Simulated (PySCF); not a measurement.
C₂H₄ClGa, SMILES C=[CH][GaH][Cl]. Atoms are numbered in the order given.

```xyz
8

Ga    -0.7266     0.0745     0.0000
H     -2.1729     0.6525     0.0000
Cl     0.8654     1.5572     0.0000
C     -0.0675    -1.7549     0.0000
C      1.2527    -2.0113     0.0000
H     -0.7687    -2.5995     0.0000
H      1.6506    -3.0336     0.0000
H      1.9927    -1.2029     0.0000
```

The structure is a stationary point at TPSSh-D3(BJ)/def2-SVP. The values are those of a single conformer.

Method: PBE/def2-TZVP in PySCF.

ESP charges are fitted to the potential on shells at 1.4 to 2.0 van der Waals radii. Atomic charges (e):

```csv
atom,ESP fit,IAO,Löwdin,meta-Löwdin,Mulliken
Ga1,0.54,0.63,0.07,?,0.36
H2,-0.15,-0.12,-0.08,?,-0.04
Cl3,-0.29,-0.32,0.14,?,-0.29
C4,-0.22,-0.43,-0.34,-0.31,-0.19
C5,-0.34,-0.24,-0.18,-0.19,-0.23
H6,0.12,0.16,0.14,0.13,0.13
H7,0.18,0.16,0.12,0.13,0.12
H8,0.16,0.16,0.13,0.13,0.14
```

Question: Some entries are withheld; supply them. (The exact figures need the calculation; the answer reports its results.)

Answer: 
- Ga1, meta-Löwdin: 0.46
- H2, meta-Löwdin: -0.05
- Cl3, meta-Löwdin: -0.30
